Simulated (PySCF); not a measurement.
Ligands exchanged one at a time, Ge F-OCH3. Gas-phase values, no solvent. One relaxed conformer stands for each flexible species; it need not be the lowest. Strings in code marks are SMILES.

Quantity: redistribution energy (mixed species minus the weighted end members), in kcal/mol.

Level 1: B3LYP/3-21G // B3LYP-D3(BJ)/def2-SVP (PySCF)
Level 2: PBE/6-31G* // B3LYP-D3(BJ)/def2-SVP (PySCF)
Level 3: SVWN5/6-31G* // B3LYP-D3(BJ)/def2-SVP (PySCF)
Level 4: frozen-core MP2/6-31G* // B3LYP-D3(BJ)/def2-SVP (PySCF)

| species | level 2 | level 3 | level 4 |
|---|---|---|---|
| 2 of 4 F replaced by OCH3: `C[O][Ge]([F])([F])[O]C` (C–O–Ge–F torsion 170°, F–Ge–O–C torsion 67°) | -3.05 | -2.61 | -2.48 |
| 3 of 4 F replaced by OCH3: `C[O][Ge]([F])([O]C)[O]C` | -2.42 | -1.85 | -1.88 |
| 1 of 4 F replaced by OCH3: `[F][Ge]([F])([O]C)[F]` | -2.25 | -1.86 | -1.83 |

Problem. What does level 1 give for each, and how far do the other levels lie from it on average?

Solution. 
- 2 of 4 F replaced by OCH3: `C[O][Ge]([F])([F])[O]C` (C–O–Ge–F torsion 170°, F–Ge–O–C torsion 67°): -4.32
- 3 of 4 F replaced by OCH3: `C[O][Ge]([F])([O]C)[O]C`: -2.89
- 1 of 4 F replaced by OCH3: `[F][Ge]([F])([O]C)[F]`: -3.03
Mean absolute difference from level 1, which has limits of its own, over these rows (drawn at random from the members that have all these levels): level 2 0.84 kcal/mol, level 3 1.30 kcal/mol, level 4 1.35 kcal/mol.
